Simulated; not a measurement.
Values are calculated unless marked as measured or tabulated.
Species: Mn. Configuration: [Ar] 3d5 4s2.

Level of theory: scalar-relativistic Kohn-Sham, LDA (Slater exchange, Perdew-Wang correlation), spin-unpolarised, spherical densities, point nucleus (a radial shooting solver on a logarithmic mesh with Libxc functionals).

Energy parts (eV):
| part | energy |
|---|---|
| total | -31460.217 |
| kinetic | 31791.834 |
| electron-nucleus | -75161.482 |
| Hartree | 13262.506 |
| exchange-correlation | -1353.074 |

Orbitals (lengths in bohr, moments of r in powers of bohr):
orbital  occ.  eigenvalue (eV)       <r^4>     <r^2>
1s          2        -6414.604  0.00006441  0.005005
2s          2        -742.1999     0.01502   0.09269
2p          6        -629.7626     0.01157   0.07532
3s          2         -85.4073       1.154    0.8413
3p          6         -54.4897       1.663    0.9685
3d          5          -7.0091       12.28     2.023
4s          2          -5.2828       206.0     10.94

The highest occupied level is 4s at -5.283 eV. For comparison, the ionisation energy in NIST's Atomic Spectra Database is 7.434 eV (measured). In exact Kohn-Sham theory the highest level is minus the ionisation energy, but local and semilocal functionals leave it too shallow, through self-interaction and a potential that decays too fast; potentials with the right tail come closer. The density falls to 0.001 e/bohr^3 at r = 4.53 bohr. Summed over all electrons, <r^2> = 40.15 bohr^2, which gives a Langevin (diamagnetic) susceptibility term of -31.8 x 10^-6 cm^3/mol.

Beside tabulated values, note that spin-unpolarised runs miss the spin-polarisation part of the exchange energy of open shells.

The calculation behind this needed 0.09 s of wall time on one thread (processor not recorded).
